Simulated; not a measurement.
The numbers below are computed, except where a source is named.
Species: Og I. Configuration: [Rn] 5f14 6d10 7s2 7p6 (a chosen configuration; the ground configuration is not known). Level of theory: non-relativistic Kohn-Sham, exchange-only PBE, spin-polarised, spherical densities, point nucleus; relativity is left out, which matters for an element this heavy (a radial shooting solver on a logarithmic mesh with Libxc functionals).

Normalised radial functions P(r) = r R(r), r in bohr:

```
   r/bohr * 6p, o 7s (the largest magnitude, 1.09, reaches the edge; | marks zero, & curves that meet)
0.0005872                             &
0.0008021                             &
 0.001105                             *o
 0.001509                             *o
 0.002078                             *o
 0.002862                             *o
  0.00391                             |*o
 0.005385                             |*o
 0.007415                             | &
  0.01013                             |o *
  0.01395                             |o  *
  0.01906                            o|     *
  0.02625                           o |     *
  0.03614                          o  |    *
  0.04938                           o *
    0.068                       *     | o
  0.09365                    *        |   o
   0.1279                           * | o
   0.1762                         o   |         *
   0.2407                         o   |        *
   0.3315                     *       |   o
   0.4565             *               |     o
   0.6236                          o  | *
   0.8588                   o         |                         *
    1.173                            o|                          *
    1.616                             |            * o
    2.225                             |  *               o
     3.04                             *            o
    4.186                             *    o
    5.765                             *o
    7.876                             &
```

6p: eigenvalue -98.587 eV, 4 radial nodes at r = 0.0500, 0.134, 0.291, 0.606 bohr, <r> = 1.08 bohr, 90 % of the charge inside 1.52 bohr. 7s: eigenvalue -13.896 eV, 6 radial nodes at r = 0.0161, 0.0588, 0.141, 0.290, 0.572, 1.19 bohr, <r> = 2.37 bohr, 90 % of the charge inside 3.39 bohr.

Cost: the calculation behind this took 0.4 s on one thread (processor not recorded).
